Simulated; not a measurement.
Reactions of `[SiH3]C1[SiH2]N[SiH2]1`.

Program: an electronic-structure code. Geometries: PBE0-D4/def2-TZVP. ΔE: electronic, gas phase. CBS: MP2 limit from def2 TZ/QZ plus the TZ coupled-cluster correction, frozen cores. This one scheme is used for every species. Functionals use def2-TZVPP. B3LYP here is the variant with VWN-RPA as its local correlation; programs differ in this. For Ge outer-core shells are correlated without core-valence functions, which leaves a few kJ/mol of doubt a bond. Scalar relativity is left out up to krypton. One conformer a species, not always the lowest. Close contacts that the SMILES don't draw, and that count in the energies: O···B 1.68 Å in `BCO`.

```csv
reaction,B3LYP-D4 (kcal/mol),ωB97M-V (kcal/mol)
`[SiH3]C1[SiH2]N[SiH2]1` + `B[CH2][GeH3]` → `B[CH]([SiH3])[GeH3]` + `C1[SiH2]N[SiH2]1`,2.4,1.8
`[SiH3]C1[SiH2]N[SiH2]1` + `BCO` → `BCO[SiH3]` + `C1[SiH2]N[SiH2]1`,-18.0,-15.4
`[SiH3]C1[SiH2]N[SiH2]1` + `OB(F)F` → `FB(F)O[SiH3]` + `C1[SiH2]N[SiH2]1`,-16.9,-16.1
`[SiH3]C1[SiH2]N[SiH2]1` + `BOCO` → `BOCO[SiH3]` + `C1[SiH2]N[SiH2]1`,-16.1,-15.2
`[SiH3]C1[SiH2]N[SiH2]1` + `C[SiH2][AlH][OH]` → `C[SiH2][AlH][O][SiH3]` + `C1[SiH2]N[SiH2]1`,-22.2,-21.1
`[SiH3]C1[SiH2]N[SiH2]1` + `[OH][Al]([SH])[SH]` → `[SiH3][O][Al]([SH])[SH]` + `C1[SiH2]N[SiH2]1`,-22.8,-21.6
```

(1) Give the CCSD(T)/CBS values in the same order. (An estimate is asked.)

Largest T1 diagnostic: 0.013, for `BOCO[SiH3]`.

Results:

(1) The calculation gave: 1.6, -15.5, -16.0, -15.0, -21.0, -21.6 kcal/mol.

Wall times of runs on species here (5 to 14 atoms): PBE0-D4/def2-TZVPP single point (14 runs), 0.75 to 6 s each; B97M-V/def2-TZVPP single point (11 runs), 1.9 to 17 s each; PBE0-D4/def2-TZVP relaxation (14 runs), 7 s to 2.2 min each; CCSD(T)/def2-TZVPP single point (14 runs), 7 s to 16 min each. They ran on 2 to 4 threads of various Arm Neoverse and Intel Xeon processors (where recorded). Some hosts were shared, and the program was a development build.
